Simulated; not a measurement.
C₂H₉GaSe⁻, that is Ga(SeMe2)H3 with one electron more. Charge -1, multiplicity 2. Geometry PBE0-D4/def2-SVP, that of the neutral singlet; atoms count from 1.

Cartesian coordinates in Å:
```
Ga -0.215 0.087 2.108
Se -0.395 0.973 -0.342
C -1.251 -0.583 -1.119
C 1.423 0.571 -0.879
H -0.783 -1.492 -0.720
H -1.175 -0.542 -2.213
H -2.307 -0.551 -0.818
H 1.705 -0.419 -0.497
H 1.506 0.615 -1.973
H 2.066 1.337 -0.426
H -1.741 0.155 2.508
H 0.781 1.174 2.673
H 0.385 -1.325 1.698
```

The highest occupied level of the charge -1 doublet lies above zero (up to 1.61 eV). By energy differences it is unbound by 0.54 eV (vertical, to the charge 0 singlet, at PBE0-D4/def2-TZVPD) and held by the finite basis.

Problem. Estimate the Mulliken populations from the PBE0/def2-TZVPD orbitals of the program.

Solution. 
```json
{"atom": "Ga1", "charge (e)": "-0.06", "spin (α − β)": "0.35"}
{"atom": "Se2", "charge (e)": "0.00", "spin (α − β)": "0.03"}
{"atom": "C3", "charge (e)": "-1.11", "spin (α − β)": "0.57"}
{"atom": "C4", "charge (e)": "-1.11", "spin (α − β)": "0.56"}
{"atom": "H5", "charge (e)": "0.34", "spin (α − β)": "-0.12"}
{"atom": "H6", "charge (e)": "0.34", "spin (α − β)": "-0.07"}
{"atom": "H7", "charge (e)": "0.27", "spin (α − β)": "-0.08"}
{"atom": "H8", "charge (e)": "0.33", "spin (α − β)": "-0.11"}
{"atom": "H9", "charge (e)": "0.33", "spin (α − β)": "-0.07"}
{"atom": "H10", "charge (e)": "0.27", "spin (α − β)": "-0.08"}
{"atom": "H11", "charge (e)": "-0.19", "spin (α − β)": "0.01"}
{"atom": "H12", "charge (e)": "-0.19", "spin (α − β)": "0.01"}
{"atom": "H13", "charge (e)": "-0.22", "spin (α − β)": "0.02"}
```
Mulliken values and Mayer orders depend strongly on the basis. With diffuse functions, as here, like atoms can get unlike values, and bond orders can come out too low or too high.

Problem. Where does the spin sit?

Solution. Summed by element: Ga 0.35, Se 0.03, C 1.13, H -0.51, of 1 unpaired in all. Largest on single atoms: C3 0.57, C4 0.56, Ga1 0.35.

Problem. And the Mayer bond orders between bonded heavy atoms (over 0.3)?

Solution. Ga1–Se2 0.51 (2.61 Å); Se2–C3 1.02 (1.94 Å); Se2–C4 1.02 (1.94 Å). Values over 0.3 also appear between atoms too far apart for a bond (Ga1–C3 0.41 at 3.45 Å; Ga1–C4 0.40 at 3.44 Å; C3–C4 0.59 at 2.92 Å); they arise where an orbital or an unpaired electron spreads over both atoms.
